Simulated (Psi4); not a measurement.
Interaction energy of C2H2 ··· F2 (SMILES C#C and FF). Monomers: optimised at B3LYP-D3(BJ) (def2-TZVP), held rigid. Orientation: lowest of the rigid-body minima from ten starts at GFN2-xTB. R is the distance of the centres of mass, along which the second monomer moves.

Computed with SAPT0/jun-cc-pVDZ, frozen core (Psi4).

Components in kJ/mol:

```
R / Å  electrostatics  exchange  induction  dispersion  total
-----  --------------  --------  ---------  ----------  -----
2.58           -30.11     72.56      -4.22      -10.40  27.83
2.84           -12.71     30.88      -1.78       -6.09  10.30
3.04            -6.50     16.03      -0.90       -4.12   4.51
3.21            -3.66      9.21      -0.50       -2.99   2.06
3.45            -1.59      4.23      -0.22       -1.94   0.47
3.62            -0.86      2.44      -0.13       -1.45   0.00
3.88            -0.31      1.04      -0.06       -0.94  -0.26
4.21            -0.05      0.35      -0.02       -0.57  -0.29
4.68             0.04      0.07      -0.01       -0.29  -0.19
5.44             0.04      0.01       0.00       -0.12  -0.07
6.44             0.02      0.00       0.00       -0.04  -0.02
7.67             0.01      0.00       0.00       -0.01   0.00
```
